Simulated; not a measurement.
Q: Excited configurations of the berkelium ion Bk3+: one electron is placed in a higher orbital outside [Rn] 5f7. The ground configuration is [Rn] 5f8. Calculated with a radial shooting solver on a logarithmic mesh with Libxc functionals: scalar-relativistic Kohn-Sham, r2SCAN, spin-polarised, spherical densities, finite nucleus; open shells are filled with parallel spins first (spin-orbit coupling, left out, can overturn this in heavy ions); meta-GGA in the generalised Kohn-Sham scheme; Fermi nuclear charge, rms radius 5.82 fm (estimated from 0.836 A^(1/3) + 0.57 fm). Excitation = E - E(ground); binding = E(ion) - E, where the ion is the core of charge +4; n* = 4/sqrt(2 binding) in atomic units, and the quantum defect is n - n*.

| outer orbital | excitation (eV) | binding (eV) | n* | quantum defect | eigenvalue (eV) | <r> (bohr) |
|---|---|---|---|---|---|---|
| 6d | 6.108 | 29.978 | 2.695 | 3.305 | -25.391 | 2.248 |
| 6f | 22.513 | 13.573 | 4.005 | 1.995 | -11.503 | 4.493 |
| 7s | 6.875 | 29.212 | 2.730 | 4.270 | -26.226 | 2.949 |
| 7p | 14.163 | 21.923 | 3.151 | 3.849 | -19.575 | 3.672 |
| 7d | 21.264 | 14.822 | 3.832 | 3.168 | -13.063 | 4.980 |

Estimate the row for 7f.

A: excitation (eV) 27.253; binding (eV) 8.833; n* 4.964; quantum defect 2.036; eigenvalue (eV) -7.712; <r> (bohr) 7.848. The Delta-SCF ionisation energy is 36.086 eV (NIST Atomic Spectra Database: 36.0 eV, semi-empirical). Self-interaction in the functional shifts the binding energies and quantum defects, so they are the method's values and not measured ones. Open shells are spherical and high-spin; term and fine-structure splittings are not resolved. Spin-orbit splitting is averaged out at the scalar-relativistic level.

Cost: 8 timed runs behind this needed 0.37 to 0.49 s of wall time each (median 0.39 s), on one thread (processor not recorded).
